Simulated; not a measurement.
Fm14+, 86 electrons, occupied as [Xe] 4f14 5d9 5f6 6s2 6p1 (not the ground configuration). Calculated with a radial shooting solver on a logarithmic mesh with Libxc functionals: scalar-relativistic Kohn-Sham, PBE, spin-polarised, spherical densities, finite nucleus; open shells are filled with parallel spins first (spin-orbit coupling, left out, can overturn this in heavy ions); Fermi nuclear charge, rms radius 5.89 fm (estimated from 0.836 A^(1/3) + 0.57 fm).

Unscreened Slater integrals over Kohn-Sham orbitals (cm^-1). They are taken over the spin-up orbitals.

F0(6p,6p): 158720
F2(6p,6p): 87469
F0(6p,5f): 180790
F2(6p,5f): 79529
G2(6p,5f): 38892
G4(6p,5f): 31914
F0(6p,6s): 168100
G1(6p,6s): 106600
F0(6p,5d): 188120
F2(6p,5d): 71395
G1(6p,5d): 20593
G3(6p,5d): 20757
F0(5f,5f): 231120
F2(5f,5f): 120280
F4(5f,5f): 80982
F6(5f,5f): 60462
F0(5f,6s): 198330
G3(5f,6s): 52916
F0(5f,5d): 249980
F2(5f,5d): 128100
F4(5f,5d): 85933
G1(5f,5d): 158250
G3(5f,5d): 99932
G5(5f,5d): 72224
F0(6s,6s): 180640
F0(6s,5d): 208250
G2(6s,5d): 36967
F0(5d,5d): 275440
F2(5d,5d): 146460
F4(5d,5d): 100590

Derived for the open shells (J is the average intra-shell exchange parameter used in DFT+U). 5d: Racah B = F2/49 - 5 F4/441 = 1849 cm^-1, C = 35 F4/441 = 7983 cm^-1, C/B = 4.32, F4/F2 = 0.687, J = (F2 + F4)/14 = 17650 cm^-1. 5f: F4/F2 = 0.673, F6/F2 = 0.503, J = (286 F2 + 195 F4 + 250 F6)/6435 = 10150 cm^-1. 6p: J = F2/5 = 17490 cm^-1.

Cost: the run behind this needed 0.35 s of wall time on one thread (processor not recorded).
